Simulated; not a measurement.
Coulomb parameter of the 5f shell of the mendelevium ion Md3+ in the model configuration [Rn] 5f11 7p1, as a second difference U = [E(n + 1) + E(n - 1) - 2 E(n)] / (1)^2 with all orbitals relaxed. "Bare": the charge of the atom changes with n. "Screened": the 7p shell takes up the change at fixed total charge, which measures U(5f,5f) + U(7p,7p) - 2 U(5f,7p). Method: scalar-relativistic Kohn-Sham, SCAN, spin-unpolarised, spherical densities, finite nucleus; meta-GGA in the generalised Kohn-Sham scheme; Fermi nuclear charge, rms radius 5.89 fm (estimated from 0.836 A^(1/3) + 0.57 fm); computed with a radial shooting solver on a logarithmic mesh with Libxc functionals.

[
 {"case": "start", "configuration": "[Rn] 5f11 7p1", "E - E(n) (eV)": "0.000"},
 {"case": "bare +1", "configuration": "[Rn] 5f12 7p1", "E - E(n) (eV)": "-36.630"},
 {"case": "bare -1", "configuration": "[Rn] 5f10 7p1", "E - E(n) (eV)": "53.365"},
 {"case": "screened +1", "configuration": "[Rn] 5f12", "E - E(n) (eV)": "-22.147"},
 {"case": "screened -1", "configuration": "[Rn] 5f10 7p2", "E - E(n) (eV)": "28.501"}
]

U(bare) = 16.735 eV, U(screened by 7p) = 6.354 eV, against the Slater integral F0(5f,5f) = 24.711 eV with frozen orbitals.

Cost: 5 timed runs behind this took 0.12 to 0.16 s of wall time each (median 0.14 s), on one thread (processor not recorded).
